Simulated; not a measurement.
A set of 12 reactions (hydrogenolysis), with CCSD(T)/CBS values in kJ/mol:

| reaction | ΔE |
| --- | --- |
| `C[Si]1(F)CS1` + H₂ → `C[SiH]1CS1` + H–F | 115.9 |
| `B[Si](C)(F)S` + H₂ → `C[SiH](F)S` + BH₃ | -30.8 |
| `C[Si]S` + H₂ → `C[SiH]` + H₂S | 108.5 |
| `CB([SiH3])Cl` + H₂ → `[SiH3]BCl` + CH₄ | -12.8 |
| `BN(C)[SiH2][SiH3]` + H₂ → `BN(C)[SiH3]` + SiH₄ | -19.2 |
| `B[SiH](Br)N=C` + H₂ → `B[SiH2]Br` + `C=N` | 32.1 |
| `B[SiH](Br)N=C` + H₂ → `B[SiH2]N=C` + HBr | 94.3 |
| `CO[Si](C)(N)Br` + H₂ → `C[SiH](N)Br` + CH₃OH | 96.3 |
| `C=C[SiH](O)[SiH](O)O` + H₂ → `C=C[SiH](O)[SiH2]O` + H₂O | 91.7 |
| `[OH][GeH2][NH][SiH3]` + H₂ → `[SiH3][NH][GeH3]` + H₂O | 21.7 |
| `N[Si](N)([SiH3])[SiH3]` + H₂ → `N[SiH](N)[SiH3]` + SiH₄ | -23.6 |
| `[SiH3]/C=C/[SiH3]` + H₂ → `C=C[SiH3]` + SiH₄ | -21.2 |

Gas-phase electronic energies from the program, PBE0-D4/def2-TZVP geometries. CBS: MP2 limit from def2 TZ/QZ plus the TZ coupled-cluster correction, frozen cores. This one scheme is used for every species. DFT in def2-TZVPP. B3LYP here is the variant with VWN-RPA as its local correlation; programs differ in this. For Br, Ge outer-core shells are correlated without core-valence functions, which leaves a few kJ/mol of doubt a bond. Scalar relativity is left out up to krypton. Each species was taken in one conformer, which may not be the lowest. Close contacts that the SMILES don't draw, and that count in the energies: S···B 2.10 Å in `B[Si](C)(F)S`; Br···B 2.40 Å in `B[SiH](Br)N=C`.

(1) Give the mean, mean absolute and largest difference (level minus CCSD(T)/CBS, kJ/mol) for: r2SCAN-D4, PBE0-D4, B3LYP-D4, PBE, r2SCAN, B3LYP, HF/def2-TZVPP, MP2/def2-TZVPP, SCS-MP2/def2-TZVPP, CCSD/def2-TZVPP, CCSD(T)/def2-TZVPP, HF/def2-QZVPP, HF/CBS(def2), MP2/CBS(def2). (An estimate is asked.)

The largest T1 diagnostic in the set is 0.014, for `C[Si]S` (customary mark 0.02).

CCSD(T)/CBS is a level of theory with its own doubt, and the functionals carry their triple-zeta basis error, so these figures describe this set and don't rank the functionals.

Results:

(1) Computed: 
| level | mean | mean absolute | largest |
| --- | --- | --- | --- |
| r2SCAN-D4 | 9.1 | 9.1 | 23.6 |
| PBE0-D4 | 3.8 | 7.4 | 23.9 |
| B3LYP-D4 | 1.5 | 2.2 | 6.1 |
| PBE | 4.1 | 9.9 | 36.7 |
| r2SCAN | 7.3 | 7.5 | 22.0 |
| B3LYP | -8.9 | 9.4 | -14.9 |
| HF/def2-TZVPP | -31.7 | 32.0 | -81.9 |
| MP2/def2-TZVPP | 4.5 | 5.5 | 11.0 |
| SCS-MP2/def2-TZVPP | -3.9 | 5.9 | -12.6 |
| CCSD/def2-TZVPP | -9.2 | 9.2 | -18.4 |
| CCSD(T)/def2-TZVPP | -2.6 | 3.0 | -7.6 |
| HF/def2-QZVPP | -31.8 | 32.3 | -83.0 |
| HF/CBS(def2) | -31.8 | 32.3 | -83.2 |
| MP2/CBS(def2) | 7.1 | 7.1 | 15.7 |

Wall-clock times of runs on species here (2 to 15 atoms): PBE0-D4/def2-TZVPP single point (33 runs), 0.05 to 14 s each on 2 to 4 threads, plus one NVIDIA H100 GPU for 4 of the runs; r2SCAN-D4/def2-TZVPP single point (33 runs), 0.2 to 9.5 s each on 2 to 4 threads, plus one NVIDIA H100 GPU for 4 of the runs; CCSD(T)/def2-TZVPP single point (33 runs), 0.1 s to 18 min each on 2 to 4 threads, plus one NVIDIA H100 GPU for 6 of the runs; PBE0-D4/def2-TZVP vibrational analysis (26 runs), 0.15 s to 7.9 min each on 2 to 4 threads, plus one NVIDIA H100 GPU for one of the runs. They ran on various AMD EPYC and Arm Neoverse processors (where recorded). Some hosts and some GPUs were shared, so the times are rough. The program was a development build.
